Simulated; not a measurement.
Question: Numerical settings for the berkelium ion Bk+, [Rn] 5f9 7s1. All-electron calculation, scalar-relativistic Kohn-Sham, PBE, spin-polarised, spherical densities, finite nucleus; open shells are filled with parallel spins first (spin-orbit coupling, left out, can overturn this in heavy ions); Fermi nuclear charge, rms radius 5.82 fm (estimated from 0.836 A^(1/3) + 0.57 fm). Program: a radial shooting solver on a logarithmic mesh with Libxc functionals. The defaults (mesh step 0.008 in ln r, mesh end at 40 bohr or more with all orbitals vanishing there, Anderson mixing 0.5 over 9 steps, residual threshold near 1e-9 with the energy settled to 1e-9 hartree or 1e-11 of itself, here a cap of 94 iterations) give E = -32048.019 hartree and 5f at -8.374 eV in 16 iterations. Times are rough (one thread of a shared host). One setting is changed at a time: mesh step in ln r 0.003; mesh step in ln r 0.08; mesh step in ln r 0.02; mesh end (bohr) 1; mesh end (bohr) 12; residual threshold 1e-13; residual threshold 1e-05; mixing 0.05; linear mixing, mixing 0.5; linear mixing, mixing 1; mixing history 2; iteration cap 8. Which runs fail to converge, and which converge to a wrong energy?

Answer: Not converged within the cap: mesh step in ln r 0.08; linear mixing, mixing 1; iteration cap 8. Settled on a wrong energy, with an occupied level pushed above zero by the early mesh end: mesh end (bohr) 1 (+445 hartree). Apart from these: no run marked as converged misses the energy by more than 1 mhartree.

Time and hardware: 13 timed runs behind this (4 unconverged or failed) lasted 0.03 to 6.8 s of wall time each (median 0.53 s), on one thread of Arm Neoverse V1. The machines were shared with other jobs.
